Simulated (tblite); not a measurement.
Species: C4H5N3Si.
SMILES: `N#Cc1ccn([SiH3])n1`

Computed with GFN2-xTB (tblite): harmonic, unscaled wavenumbers at the GFN2-xTB geometry, gas phase. This tight-binding method is rough: wavenumbers can miss measured ones by several per cent, in bad cases by 10 to 20. Modes of hydrogen on silicon can be 10 to 20 % off.

Harmonic wavenumbers (cm⁻¹): 28.9, 98.9, 109.0, 182.7, 204.3, 446.6, 474.3, 537.0, 561.5, 582.3, 610.7, 615.3, 670.3, 745.3, 757.1, 786.8, 806.9, 814.5, 963.0, 1003.7, 1064.8, 1121.6, 1259.4, 1313.9, 1387.5, 1444.5, 1515.4, 2282.3, 2323.2, 2323.7, 2381.3, 3173.8, 3193.6.

A = 5233, B = 995.6, C = 844.9 MHz; mass 123.025 u (most abundant isotopes); point group Cs, symmetry number 1.

**Question.** What is the zero-point energy?

**Answer.** Half the sum of the wavenumbers: 17892 cm⁻¹ = 214.04 kJ/mol.

**Question.** What is S at 350 K and 1 bar for an ideal gas of classical rigid rotors and harmonic oscillators?

**Answer.** Translation 172.21, rotation 122.00, vibration 113.20: S = 407.4 J/(mol K).

**Question.** And Cp and H(350 K) − H(0)?

**Answer.** Cp = 149.56 J/(mol K), of which vibrations give 116.30 (their classical limit is 33 R = 274.4); H(350 K) − H(0) = 31.86 kJ/mol without the zero-point energy, 20.22 from vibrations.

**Question.** Which modes carry the vibrational entropy at 350 K?

**Answer.** 28.9 cm⁻¹: 26.03; 98.9 cm⁻¹: 15.85; 109.0 cm⁻¹: 15.06; 182.7 cm⁻¹: 10.89; 204.3 cm⁻¹: 10.01; 446.6 cm⁻¹: 4.34 J/(mol K); the other 27 give 31.02 together.

**Question.** Blend soft modes into free rotors: weight 1/[1 + (100 cm⁻¹/ν̃)⁴] for the oscillator and the rest for a rotor with moment μB/(μ + B), μ = h/(8π²ν), B = 10⁻⁴⁴ kg m². What vibrational entropy results?

**Answer.** 102.14 J/(mol K) in place of 113.20, which changes −T·S at 350 K by +3.87 kJ/mol.

Hindered rotation and anharmonicity are outside this model.

The run took 0.3 s on Arm Neoverse V2, one thread, shared host with 32 logical CPUs at a one-minute load of 9.7. The figure is for the frequency step alone.
